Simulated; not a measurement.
Mulliken charges of `O[SiH](Cl)CCl` from ωB97M-V/def2-TZVPP (PBE0-D4/def2-TZVP geometry).

```json
{"atom": "O1", "x (Å)": "-1.683", "y (Å)": "0.735", "z (Å)": "0.100", "charge (e)": "-0.373"}
{"atom": "Si2", "x (Å)": "-0.152", "y (Å)": "0.537", "z (Å)": "0.619", "charge (e)": "0.528"}
{"atom": "Cl3", "x (Å)": "1.009", "y (Å)": "2.178", "z (Å)": "0.215", "charge (e)": "-0.212"}
{"atom": "C4", "x (Å)": "0.646", "y (Å)": "-0.934", "z (Å)": "-0.229", "charge (e)": "-0.291"}
{"atom": "Cl5", "x (Å)": "0.390", "y (Å)": "-0.789", "z (Å)": "-1.992", "charge (e)": "-0.123"}
{"atom": "H6", "x (Å)": "-1.818", "y (Å)": "0.728", "z (Å)": "-0.851", "charge (e)": "0.188"}
{"atom": "H7", "x (Å)": "-0.211", "y (Å)": "0.358", "z (Å)": "2.082", "charge (e)": "-0.024"}
{"atom": "H8", "x (Å)": "0.187", "y (Å)": "-1.871", "z (Å)": "0.091", "charge (e)": "0.154"}
{"atom": "H9", "x (Å)": "1.720", "y (Å)": "-0.988", "z (Å)": "-0.052", "charge (e)": "0.152"}
```

Task: By hand: the dipole of these point charges (1 e Å = 4.8032 D).

Result: Σ q r = (0.051, -0.394, 0.352) e Å, of length 0.531 e Å = 2.55 D.

Task: How does the dipole of the full density compare? (Best estimate.)

Result: The calculation gave: (0.022, -0.313, 0.082) e Å, 1.56 D; the point charges give 1.63 times that, at 27° from its direction.

Point charges leave out the atoms' own dipoles, such as those of lone pairs, and Mulliken's split depends on the basis, so the two needn't agree.

Wall-clock times of runs on this molecule (9 atoms): PBE0-D4/def2-TZVPP single point, 6 s; wB97M-V/def2-TZVPP single point, 19 s; PBE0-D4/def2-TZVP relaxation, 55 s. They ran on 4 threads of Arm Neoverse N1. The hosts were shared with other jobs. The program was a development build.
